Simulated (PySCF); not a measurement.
Isomers of C3H9N3SSi3, one GFN2-xTB conformer each. Single-point energies are computed at PBE0/pcSseg-1 (PySCF, gas phase, no added dispersion term), electronic only.

Question: Rank them by PBE0/pcSseg-1 energy, lowest first (kJ/mol).
A. `[CH3:1][S:2][Si@:3]([NH2:4])([C:5]#[N:6])[SiH2:7][SiH2:8][C:9]#[N:10]` with C1–S2–Si3–N4 52°, S2–Si3–N4–H -165° and 56°, S2–Si3–Si7–Si8 -64°, Si3–Si7–Si8–C9 -30°
B. `[CH3:1][S:2][Si@:3]([C:4]#[N:5])([SiH2:6][NH2:7])[SiH2:8][C:9]#[N:10]` with C1–S2–Si3–C4 56°, S2–Si3–Si6–N7 -177°, Si3–Si6–N7–H -58° and 164°, S2–Si3–Si8–C9 92°
C. `[CH3:1][S:2][Si:3]([NH2:4])([SiH2:5][C:6]#[N:7])[SiH2:8][C:9]#[N:10]` with C1–S2–Si3–N4 58°, S2–Si3–N4–H 41° and 179°, S2–Si3–Si5–C6 -89°, S2–Si3–Si8–C9 -151°

Answer: A (0.0), C (22.3), B (34.7).

GFN2-xTB itself gives, in the same order: 12.5, 4.7, 0.0. GFN2-xTB puts CS[Si@](C#N)([SiH2]N)[SiH2]C#N lowest instead; measured from each level's own lowest isomer, the values differ by up to 34.7 kJ/mol (CS[Si@](C#N)([SiH2]N)[SiH2]C#N: 0.0 against 34.7).

Q: Which frontier levels, dipoles and rotational constants go with these structures?

A: 
| SMILES | HOMO (eV, PBE0/pcSseg-1) | LUMO (eV) | dipole (D) | A, B, C (MHz) |
| --- | --- | --- | --- | --- |
| CS[Si@](N)(C#N)[SiH2][SiH2]C#N | -7.32 | -1.61 | 3.25 | 993.2, 483.2, 423.5 |
| CS[Si](N)([SiH2]C#N)[SiH2]C#N | -7.45 | -1.79 | 5.30 | 717.5, 572.8, 421.7 |
| CS[Si@](C#N)([SiH2]N)[SiH2]C#N | -7.26 | -1.93 | 2.86 | 750.7, 536.7, 459.0 |

Timing: 3 timed runs behind this (PBE0/pcSseg-1 NMR shielding; inputs of 19 atoms) needed 61 to 92 s of wall time each, on one thread of Arm Neoverse V1 or Arm Neoverse V2. The hosts were shared with other jobs, which can slow a run.
